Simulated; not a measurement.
**Molecular dynamics of BClFH4N**

Input:

```yaml
crystal:
  periodic: [false, false, false]
  atoms:
    - { symbol: B, position_ang: [-0.056025, -0.440696, -0.034085] }
    - { symbol: F, position_ang: [-0.355775, 0.335767, 1.613448] }
    - { symbol: H, position_ang: [1.039594, -0.015922, -0.322208] }
    - { symbol: Cl, position_ang: [-1.4592, -0.00987, -1.055957] }
    - { symbol: "N", position_ang: [-0.149429, -1.759413, 0.681295] }
    - { symbol: H, position_ang: [-0.950262, -2.353762, 0.443087] }
    - { symbol: H, position_ang: [0.711556, -2.310425, 0.748804] }
    - { symbol: H, position_ang: [-0.352257, -0.72518, 1.688516] }
basis:
  gaussian: { orbitals: def2-SVP }
hamiltonian:
  xc: pbe
  dispersion: d4
md:
  timestep: 0.5
  n_steps: 200
  ensemble: nve
  temperature: 100.0
  initial_velocities: maxwell_boltzmann
  seed: 2470
```

Launched with:

```bash
$ dft run input.yaml --threads 1 --pin off --max-ram 2048MiB --backend cpu --events-out ev --progress --plain --runs-dir out
```

It starts at the highest image of a converged band, a first-order saddle point between two minima.

Output, in part (step lines, the closing report, with atoms numbered from 0):

```
md step     0: t =     0.00 fs  T =   100.0 K  F+E_penalty+E_count = -17454.67645486 eV  E_kin = 0.077556 eV  conserved = -17454.59889887 eV  (27 SCF iters)
md step     1: t =     0.50 fs  T =    97.6 K  F+E_penalty+E_count = -17454.67461290 eV  E_kin = 0.075732 eV  conserved = -17454.59888101 eV  (31 SCF iters)
md step     2: t =     1.00 fs  T =    91.2 K  F+E_penalty+E_count = -17454.66951533 eV  E_kin = 0.070703 eV  conserved = -17454.59881186 eV  (31 SCF iters)
md step     3: t =     1.50 fs  T =    82.0 K  F+E_penalty+E_count = -17454.66228230 eV  E_kin = 0.063573 eV  conserved = -17454.59870909 eV  (31 SCF iters)
md step     4: t =     2.00 fs  T =    72.1 K  F+E_penalty+E_count = -17454.65454893 eV  E_kin = 0.055947 eV  conserved = -17454.59860220 eV  (30 SCF iters)
md step     5: t =     2.50 fs  T =    63.8 K  F+E_penalty+E_count = -17454.64800112 eV  E_kin = 0.049477 eV  conserved = -17454.59852376 eV  (31 SCF iters)
md step     6: t =     3.00 fs  T =    58.5 K  F+E_penalty+E_count = -17454.64387043 eV  E_kin = 0.045373 eV  conserved = -17454.59849773 eV  (31 SCF iters)
md step     7: t =     3.50 fs  T =    56.8 K  F+E_penalty+E_count = -17454.64256470 eV  E_kin = 0.044034 eV  conserved = -17454.59853035 eV  (31 SCF iters)
[... lines left out ...]
Total energy: -17455.47324459 eV, -641.4768099939 hartree
Atom 0 at    -0.022125    -0.167802     0.343159 Å, force     1.416546    -1.982806    -4.080775 eV/Å
Atom 1 at    -0.397987     0.509413     1.349071 Å, force    -0.659714     1.901486     3.827942 eV/Å
Atom 2 at     1.114308     0.050787    -0.220367 Å, force    -0.838412    -0.396040     0.783579 eV/Å
Atom 3 at    -1.402632    -0.093122    -0.959159 Å, force    -0.254282     0.268573    -0.747765 eV/Å
Atom 4 at    -0.234148    -1.897951     0.587480 Å, force     0.230859    -0.766396     0.003989 eV/Å
Atom 5 at    -1.218718    -1.944206     0.230592 Å, force     0.457712    -0.198411    -0.015317 eV/Å
Atom 6 at     0.383321    -2.409944    -0.096562 Å, force    -0.644424     0.462647     0.508203 eV/Å
Atom 7 at    -0.210404    -2.448333     1.481153 Å, force     0.291714     0.710947    -0.279856 eV/Å
Dipole moment:     0.191920    -1.089909     0.364203 e Å
```

The steps, from the saved trajectory:

```
time (fs)  T (K)  potential energy less start (eV)  conserved less start (meV/atom)
        0    100                             0.000                             0.00
        3     59                             0.033                             0.05
        6     61                             0.031                             0.01
        9     27                             0.057                             0.04
       12     55                             0.035                             0.03
       15     83                             0.013                             0.04
       18    162                            -0.048                             0.02
       21    275                            -0.136                             0.06
       24    540                            -0.341                             0.03
       27    908                            -0.627                             0.00
       30   1244                            -0.887                             0.01
       33   1536                            -1.115                            -0.13
       36   1296                            -0.928                            -0.10
       39    768                            -0.518                             0.09
       42    951                            -0.660                            -0.03
       45   1320                            -0.948                            -0.15
       48   1106                            -0.780                            -0.02
       51    864                            -0.593                             0.01
       54    759                            -0.511                             0.03
       57    809                            -0.551                            -0.05
       60    777                            -0.525                             0.00
       63    773                            -0.522                            -0.01
       66    798                            -0.542                            -0.07
       69    675                            -0.446                            -0.04
       72    516                            -0.323                             0.00
       75    535                            -0.337                             0.03
       78    859                            -0.589                            -0.10
       81    887                            -0.611                            -0.03
       84    846                            -0.580                            -0.12
       87    619                            -0.402                             0.03
       90    591                            -0.381                             0.01
       93    775                            -0.524                            -0.12
       96    824                            -0.561                             0.10
       99   1167                            -0.830                            -0.22
```

All steps were run. The conserved energy stayed within 0.24 meV per atom of its start (net change -0.11 meV per atom), so the integration is sound. The kinetic energy rose, since the run started high on the potential surface and went downhill. A run of 0.1 ps of so small a system gives no equilibrium averages. The orbitals stay closed-shell, which can raise the energy where a bond breaks towards radicals; this wasn't checked here.

Between its relaxed ends the band would form F2–H8 and break B1–F2, N5–H8. These pairs go: F2–H8 1.06 → 2.97 Å, B1–F2 1.85 → 1.27 Å, N5–H8 1.46 → 1.05 Å. In the last frame they stand as before the step (other bonds may differ from the relaxed reactants and products). It ends as one piece, BClFH4N. Pairs count as bonded within 1.25 times the sum of covalent radii (0.12 Å more for H–H).

Last frame:

```xyz
8
Properties=species:S:1:pos:R:3
B -0.022 -0.168 0.343
F -0.398 0.509 1.349
H 1.114 0.051 -0.220
Cl -1.403 -0.093 -0.959
N -0.234 -1.898 0.588
H -1.219 -1.944 0.231
H 0.383 -2.410 -0.097
H -0.210 -2.448 1.481
```

Run time: 6.8 min on 1 thread of Arm Neoverse V1, on a shared host, peak memory 0.1 GiB.
